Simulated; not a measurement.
Results of a calculation; reference values are marked as such.
Charge is removed step by step from the 7s down level of Cn, starting from [Rn] 5f14 6d10 7s(up 1, down 1). Code: a radial shooting solver on a logarithmic mesh with Libxc functionals. Model: scalar-relativistic Kohn-Sham, PBEsol, spin-polarised, spherical densities, finite nucleus; Fermi nuclear charge, rms radius 6.07 fm (estimated from 0.836 A^(1/3) + 0.57 fm).

removed (e),E - E(0) (eV),eigenvalue (eV),E minus straight line (eV)
0,0.000,-9.318,0.000
0.1,0.970,-10.096,-0.359
0.2,2.018,-10.881,-0.639
0.3,3.145,-11.672,-0.841
0.4,4.351,-12.468,-0.963
0.5,5.637,-13.271,-1.005
0.6,7.004,-14.079,-0.967
0.7,8.451,-14.892,-0.848
0.8,9.980,-15.710,-0.648
0.9,11.591,-16.533,-0.365
1,13.285,-17.360,0.000

Removing the whole electron costs 13.285 eV by Delta-SCF, against 9.318 eV from minus the eigenvalue at the starting occupation. Slater's transition state (half an electron removed) gives 13.271 eV. Integrating minus the eigenvalue over the occupation (Janak's theorem) gives 13.294 eV. In this scalar-relativistic scheme the density is built from large components alone, so the theorem holds only approximately. The mean slope of the eigenvalue, de/dn, is 8.04 eV per electron.

Time and hardware: 11 timed runs behind this needed 0.48 to 0.49 s of wall time each (median 0.49 s), on one thread (processor not recorded).
